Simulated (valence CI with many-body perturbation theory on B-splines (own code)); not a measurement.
**Level structure of Fr⁸²⁺**

Computed by relativistic CI+MBPT: three valence electrons over a frozen Dirac-Fock core [He], a basis of 11 s, 11 p, 10 d, 8 f, 5 g, 2 h functions for each j, with the one-electron correlation potential Σ1 (screened to all orders), the two-electron term Σ2, the three-electron term Σ3, Breit, model QED; selected single and double excitations, second order for the rest, scaled by the run's own slope (own B-spline code, finite nucleus).

No measured spectrum was set against this ion. As an estimate, large intervals hold to a few tenths of a per cent, small ones and those within an open d or f shell to about a per cent.

Levels 136 to 180 of 217, with energies above the lowest level, (2s^2 2p1/2) J=1/2. "Leading %" is the weight of the configuration and term that name the level; weights of strongly mixed levels are sums over their largest components and can fall short. In the jj column 3d3/2^4 stands for four electrons in 3d with j = 3/2. Lifetimes count E1, E2, E3, M1 and M2 decay at the calculated energies, and are blank where another channel may lead or the interval is too uncertain; long ones can be off by a factor of two.

| No. | Configuration | Term | J | E (× 10³ cm⁻¹) | Leading % | Second component | Lifetime | Leading jj |
| --- | --- | --- | --- | --- | --- | --- | --- | --- |
| 136 | 2s.2p.4f | 2G | 9/2 | 177120 | 43 | 32 % 2s.2p.4f 4G | 1.47 fs | 2s 2p1/2 4f7/2 (100 %) |
| 137 | 2s.2p.4f | 4D | 7/2 | 177130 | 30 | 30 % 2s.2p.4f 2F | 1.47 fs | 2s 2p1/2 4f7/2 (100 %) |
| 138 | 2s.2p.4f | 2D | 5/2 | 177140 | 41 | 27 % 2s.2p.4f 2F | 1.47 fs | 2s 2p1/2 4f7/2 (100 %) |
| 139 | 2p2.4p | 2P° | 3/2 | 178670 | 36 | 19 % 2p2.4p 4D° | 1.95 fs | 2p1/2^2 4p3/2 (98 %) |
| 140 | 2p2.4d | 2D | 3/2 | 178850 | 44 | 31 % 2p2.4d 4F | 2.02 fs | 2p1/2^2 4d3/2 (98 %) |
| 141 | 2p2.4d | 2D | 5/2 | 179680 | 38 | 17 % 2p2.4d 4D | 725 as | 2p1/2^2 4d5/2 (98 %) |
| 142 | 2p2.4f | 2F° | 5/2 | 179740 | 42 | 29 % 2p2.4f 4G° | 1.44 fs | 2p1/2^2 4f5/2 (98 %) |
| 143 | 2p2.4f | 2F° | 7/2 | 180120 | 38 | 17 % 2p2.4f 2G° | 1.48 fs | 2p1/2^2 4f7/2 (98 %) |
| 144 | 2p2.3s | 4P | 5/2 | 182220 | 66 | 34 % 2p2.3s 2D | 3.00 fs | 2p3/2^2 3s (100 %) |
| 145 | 2p2.3s | 2P | 3/2 | 182330 | 55 | 34 % 2p2.3s 2D | 1.24 fs | 2p3/2^2 3s (100 %) |
| 146 | 2p2.3s | 2S | 1/2 | 182940 | 68 | 22 % 2p2.3s 4P | 1.89 fs | 2p3/2^2 3s (100 %) |
| 147 | 2p2.3p | 4P° | 3/2 | 183120 | 28 | 19 % 2p2.3p 4S° | 633 as | 2p3/2^2 3p1/2 (100 %) |
| 148 | 2p2.3p | 2D° | 5/2 | 183130 | 38 | 26 % 2p2.3p 2F° | 631 as | 2p3/2^2 3p1/2 (100 %) |
| 149 | 2p2.3p | 2P° | 1/2 | 183800 | 75 | 18 % 2p2.3p 4D° | 630 as | 2p3/2^2 3p1/2 (100 %) |
| 150 | 2s2.5s | 2S | 1/2 | 189480 | 98 |  | 3.66 fs | 2s^2 5s (98 %) |
| 151 | 2s2.5p | 2P° | 1/2 | 189670 | 98 |  | 5.25 fs | 2s^2 5p1/2 (98 %) |
| 152 | 2p2.3p | 4D° | 7/2 | 190330 | 66 | 34 % 2p2.3p 2F° | 1.09 fs | 2p3/2^2 3p3/2 (100 %) |
| 153 | 2p2.3p | 2D° | 5/2 | 190330 | 52 | 38 % 2p2.3p 4P° | 1.06 fs | 2p3/2^2 3p3/2 (100 %) |
| 154 | 2p2.3p | 2P° | 1/2 | 190350 | 53 | 36 % 2p2.3p 2S° | 1.03 fs | 2p3/2^2 3p3/2 (100 %) |
| 155 | 2p2.3p | 2P° | 3/2 | 190860 | 61 | 15 % 2p2.3p 2D° | 1.08 fs | 2p3/2^2 3p3/2 (100 %) |
| 156 | 2p2.3d | 2F | 7/2 | 191070 | 39 | 30 % 2p2.3d 2G | 313 as | 2p3/2^2 3d3/2 (100 %) |
| 157 | 2p2.3d | 2D | 3/2 | 191080 | 29 | 27 % 2p2.3d 4P | 302 as | 2p3/2^2 3d3/2 (100 %) |
| 158 | 2p2.3d | 4D | 5/2 | 191090 | 28 | 25 % 2p2.3d 2F | 289 as | 2p3/2^2 3d3/2 (99 %) |
| 159 | 2p2.3d | 4P | 1/2 | 191140 | 51 | 22 % 2p2.3d 2P | 244 as | 2p3/2^2 3d3/2 (100 %) |
| 160 | 2p2.3p | 2P° | 3/2 | 191160 | 62 | 14 % 2p2.3p 2D° | 1.05 fs | 2p3/2^2 3p3/2 (100 %) |
| 161 | 2s2.5p | 2P° | 3/2 | 191220 | 98 |  | 9.34 fs | 2s^2 5p3/2 (98 %) |
| 162 | 2s2.5d | 2D | 3/2 | 191330 | 98 |  | 1.16 fs | 2s^2 5d3/2 (98 %) |
| 163 | 2s.2p.5s | 4P° | 1/2 | 191380 | 72 | 27 % 2s.2p.5s 2P° | 3.88 fs | 2s 2p1/2 5s (100 %) |
| 164 | 2s.2p.5p | 4D | 1/2 | 191550 | 62 | 22 % 2s.2p.5p 2P | 3.13 fs | 2s 2p1/2 5p1/2 (100 %) |
| 165 | 2s.2p.5s | 4P° | 3/2 | 191690 | 57 | 42 % 2s.2p.5s 2P° | 3.76 fs | 2s 2p1/2 5s (99 %) |
| 166 | 2s.2p.5s | 2P° | 1/2 | 191720 | 83 | 17 % 2s.2p.5s 4P° | 4.07 fs | 2s 2p1/2 5s (100 %) |
| 167 | 2s2.5d | 2D | 5/2 | 191740 | 98 |  | 1.40 fs | 2s^2 5d5/2 (98 %) |
| 168 | 2p2.3d | 2D | 3/2 | 191780 | 71 | 13 % 2p2.3d 4F | 304 as | 2p3/2^2 3d3/2 (99 %) |
| 169 | 2s2.5f | 2F° | 5/2 | 191800 | 98 |  | 2.67 fs | 2s^2 5f5/2 (98 %) |
| 170 | 2s.2p.5p | 4D | 3/2 | 191850 | 38 | 35 % 2s.2p.5p 2D | 2.79 fs | 2s 2p1/2 5p1/2 (100 %) |
| 171 | 2s.2p.5p | 4P | 1/2 | 191900 | 38 | 21 % 2s.2p.5p 2P | 3.94 fs | 2s 2p1/2 5p1/2 (100 %) |
| 172 | 2s2.5f | 2F° | 7/2 | 191990 | 98 |  | 2.80 fs | 2s^2 5f7/2 (98 %) |
| 173 | 2s2.5g | 2G | 7/2 | 192000 | 98 |  | 4.78 fs | 2s^2 5g7/2 (98 %) |
| 174 | 2s2.5g | 2G | 9/2 | 192110 | 98 |  | 4.88 fs | 2s^2 5g9/2 (98 %) |
| 175 | 2p2.3d | 4F | 9/2 | 192750 | 66 | 34 % 2p2.3d 2G | 8.42 fs | 2p3/2^2 3d5/2 (100 %) |
| 176 | 2p2.3d | 2F | 7/2 | 192750 | 51 | 39 % 2p2.3d 4D | 8.24 fs | 2p3/2^2 3d5/2 (100 %) |
| 177 | 2p2.3d | 2P | 1/2 | 192910 | 63 | 22 % 2p2.3d 2S | 546 as | 2p3/2^2 3d5/2 (100 %) |
| 178 | 2s.2p.5p | 4P | 3/2 | 193120 | 29 | 27 % 2s.2p.5p 4D | 4.83 fs | 2s 2p1/2 5p3/2 (100 %) |
| 179 | 2p2.3d | 2D | 5/2 | 193160 | 58 | 15 % 2p2.3d 2F | 252 as | 2p3/2^2 3d5/2 (100 %) |
| 180 | 2p2.3d | 2P | 3/2 | 193170 | 45 | 25 % 2p2.3d 2D | 216 as | 2p3/2^2 3d5/2 (99 %) |

The calculation behind this took 94 s of wall time on one thread of Arm Neoverse V1. The host was shared with other jobs.
